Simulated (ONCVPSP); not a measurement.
# Which change was made? (Po, ONCV)

Po (Z = 84), optimised norm-conserving Vanderbilt (ONCV), made with ONCVPSP 4.0.1 (PBE, fully relativistic). Core [Kr] 4d10 4f14, reference 5s2 5p6 5d10 6s1.75 6p4.25. Waves: 5s+6s: rc 1.40 bohr, ncon 4, nbas 8, qcut 9.2 1/bohr, 2 projectors; 5p+6p: rc 1.55 bohr, ncon 4, nbas 7, qcut 8.3 1/bohr, 3 projectors, debl 3.2 Ha; 5d: rc 1.20 bohr, ncon 5, nbas 9, qcut 9 1/bohr, 2 projectors, debl 4 Ha. Local part: polynomial inside 1.10 bohr (lpopt 5, dvloc0 2 Ha). Core correction: Teter function, fcfact 4.75, rcfact 1.6.

Open shells are filled in proportion to 2j + 1.

Cutoffs, loose and tight: the cutoffs (Ha) at which the residual kinetic energy of the hardest occupied pseudo-wave falls to 1 and 0.1 mHa per electron. They do not see the model core or the augmentation charge, which bear on the density cutoff. Test errors are all-electron minus pseudo excitation energies from the reference, over the configurations 5s2 5p6 5d10 6s2 6p4; 5s2 5p6 5d10 6s2 6p3; 5s2 5p6 5d10 6s2 6p2; 5s2 5p6 5d10 6s2 6p0; variants that change the core or the reference have their own tests.

The base gives: outcome: generated; cutoff, loose: 32 Ha; cutoff, tight: 146 Ha; bound ghosts: none; GHOST(+) flags above zero: s; largest test error (meV): -8.4.

Q: After one change the result is: outcome: generated; cutoff, loose: 32 Ha; cutoff, tight: 146 Ha; bound ghosts: none; GHOST(+) flags above zero: s; largest test error (meV): -119. Which change was it?
A. core correction Teter function, fcfact 4.75, rcfact 2.06
B. d: qcut 11.9
C. s: qcut 11.1

A: A. The others give: s: qcut 11.1 → outcome: generated; cutoff, loose: 39 Ha; cutoff, tight: 146 Ha; bound ghosts: none; GHOST(+) flags above zero: s; largest test error (meV): -10 | d: qcut 11.9 → outcome: generated; cutoff, loose: 49 Ha; cutoff, tight: 61 Ha; bound ghosts: none; GHOST(+) flags above zero: s; largest test error (meV): -8.8.

Time and hardware: 4 timed runs behind this took 7.6 to 8.2 s of wall time each, on one thread (processor not recorded).
